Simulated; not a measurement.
Input (wB97M-V/def2-TZVPD):

Input:
```yaml
crystal:
  periodic: [false, false, false]
  atoms:
    - {symbol: Si, position_ang: [-0.61958267, 0.64186618, 0.77921080]}
    - {symbol: Br, position_ang: [0.66414141, -0.66287452, -0.32448800]}
    - {symbol: F, position_ang: [-1.61897689, 1.57938686, 0.04979212]}
basis:
  gaussian:
    orbitals: def2-TZVPD
hamiltonian:
  xc: {name: wB97M-V}
total_charge: 1
magnetization: {spin_polarized: true, initial_magnetization: 1}
output: {forces: true}
```

Output:

```
Functional definition: wB97M-V
integrals: 0.09 GiB planned
930 factors; their error is unknown
integrals: 0.12 GiB planned
196 factors; integrals over basis functions are off by at most 2.2e-4 eV
mean field: 1.12 GiB planned
mean field evaluation 1: about -80622.3082 eV, gradient 4.9e1 eV
mean field evaluation 2: about -80612.7180 eV, gradient 7.6e1 eV
mean field evaluation 4: about -80629.4224 eV, gradient 2.5e0 eV
mean field evaluation 8: about -80629.4514 eV, gradient 8.0e-2 eV
mean field evaluation 16: about -80629.6462 eV, gradient 6.9e-4 eV
mean field -80629.64621089 eV, -2963.0848455131 hartree, gradient 7.5e-5 eV, S^2 0.754098; 0 other end points of the search recorded, 0 dependent functions left out
the calculation of the forces begins
reference -80629.64625879 eV, -2963.0848472733 hartree; 29, 28 occupied and 111, 112 virtual orbitals, 930 factors
Total energy: -80629.64625879 eV, -2963.0848472733 hartree
Atom 0 at    -0.619583     0.641866     0.779211 Å, force     0.082476    -0.089211    -0.180256 eV/Å
Atom 1 at     0.664141    -0.662875    -0.324488 Å, force    -0.168407     0.170577     0.132866 eV/Å
Atom 2 at    -1.618977     1.579387     0.049792 Å, force     0.085931    -0.081366     0.047389 eV/Å
Dipole moment:    -0.193829     0.217007     0.572873 e Å
```
